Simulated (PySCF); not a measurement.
## Computed structure and properties of [CeN(CH3)]−

System: [CeN(CH3)]− (singlet in the valence; each metal's 4f electrons, 1 of them, lie in its core potential, out of spins and levels); start: template (Cs). Method: PySCF 2.14.0, RKS TPSS, Ce lcecp-1-SVP with ECP47, N def2-SVP, C def2-SVP, H def2-SVP; non-relativistic Hamiltonian with scalar-relativistic core potentials where named; density fitting; no spin-orbit coupling.

Input of the relaxation:

```python
mol = gto.M(atom='''
Ce     0.07157     0.00000    -0.15740
N      1.76137     0.00000     0.59880
C     -2.24153     0.00000     0.87780
H     -2.99293     0.00000     0.08810
H     -2.36323    -0.89000     1.49520
H     -2.36323     0.89000     1.49520''',
    basis={'Ce': 'lcecp-1-SVP', 'N': 'def2-SVP', 'C': 'def2-SVP', 'H': 'def2-SVP'},
    ecp={'Ce': 'lcecp-1-SVP'},
    charge=-1, spin=0)
mf = dft.RKS(mol, xc='TPSS')
mf.grids.atom_grid = (50, 194)  # f atoms: unpruned, at least (60, 302)
mf = mf.density_fit()  # fitting sets: Ce AutoAux, N def2-universal-JKFIT, C def2-universal-JKFIT, H def2-universal-JKFIT
mf.conv_tol = 1e-08; mf.max_cycle = 55
mf.kernel(dm0)  # dm0: converged density of the start geometry
# quasi-Newton relaxation in Cartesian coordinates to a largest gradient under 0.00045 Eh/bohr, steps kept in the point group
```

Run from Python with OMP_NUM_THREADS=2; the lines above give its settings. Where DIIS fails, smearing, a level shift and second-order steps follow.
It took 51 s on 2 threads of Arm Neoverse V1, with other jobs on the host, from the converged density of the start.

Course of the relaxation:

```tsv
step	energy above end (eV)	largest force component within the symmetry (eV/Å)
0	0.4119	2.534
1	0.2020	1.028
2	0.1184	0.976
3	0.0718	0.987
4	0.0481	0.684
5	0.0312	0.206
6	0.0277	0.074
7	0.0232	0.193
8	0.0151	0.189
9	0.0080	0.211
10	0.0033	0.159
11	0.0007	0.101
12	0.0002	0.036
13	0.0000	0.030
14	0.0000	0.013
```

Relaxed geometry (Cs):

```xyz
6

Ce    0.1464    0.0000   -0.5182
N     1.4789    0.0000    0.9037
C    -2.1787    0.0000    0.8080
H    -3.1325    0.0000    0.2294
H    -2.2210   -0.8833    1.4874
H    -2.2210    0.8833    1.4874
```

```tsv
contact	Å
Ce1–N2 (N)	1.949
Ce1–C3 (CH3)	2.677
```

On the finer grid (75, 302):

| Quantity | Value |
| --- | --- |
| HOMO | 1.49 eV |
| LUMO | 1.98 eV |
| Dipole about the centre of mass | 6.48 D |
| Set of Mulliken populations of Ce1 outside the core potential | s 2.31, p 6.44, d 2.29, f 0.06 |
| D3(BJ) dispersion energy (not in the energies) | -0.122 eV |

| atom | Mulliken (e) | Löwdin (e) | spin (e) |
| --- | --- | --- | --- |
| Ce1 | -0.10 | -0.16 | 0.00 |
| N2 | -0.40 | -0.45 | 0.00 |
| C3 | -0.42 | -0.39 | 0.00 |
| H4 | -0.04 | -0.01 | 0.00 |
| H5 | -0.02 | 0.01 | 0.00 |
| H6 | -0.02 | 0.01 | 0.00 |

The 4f levels lie in the core potential and are missing. The gap is small, and the closed shell wasn't tested for a lower spin-broken solution. The highest filled level lies above zero, as often for anions with such functionals and bases; it isn't the detachment energy.

No frequency check is given here. The steps kept the symmetry Cs of the start, so a lower state may lie off it.

Rigid scan of N along the line from its metal, all other atoms held (where the atom bridges, its other bond changes as well):

```json
{"distance to N2 (Å)": "1.65", "energy (eV)": "1.729"}
{"distance to N2 (Å)": "1.75", "energy (eV)": "0.649"}
{"distance to N2 (Å)": "1.85", "energy (eV)": "0.138"}
{"distance to N2 (Å)": "1.95", "energy (eV)": "0.000"}
{"distance to N2 (Å)": "2.05", "energy (eV)": "0.105"}
{"distance to N2 (Å)": "2.15", "energy (eV)": "0.368"}
{"distance to N2 (Å)": "2.25", "energy (eV)": "0.730"}
{"distance to N2 (Å)": "2.40", "energy (eV)": "1.375"}
```

Taking off one CH3 (charge -1, singlet; the rest: singlet) in vacuum, both parts rigid, costs 3.26 eV; the small basis without counterpoise inflates it.

Rigid scan of CH3 along the line from its metal, all other atoms held (where the atom bridges, its other bond changes as well):

```tsv
distance to C3 (Å)	energy (eV)
2.38	0.289
2.48	0.113
2.58	0.025
2.68	0.000
2.78	0.020
2.88	0.070
3.08	0.224
3.38	0.503
3.78	0.852
4.28	1.191
```

One start shape was tried, so this needn't be the lowest isomer.

An lcecp potential fixes the number of 4f electrons, so in runs with it no electron can move into or out of that shell.
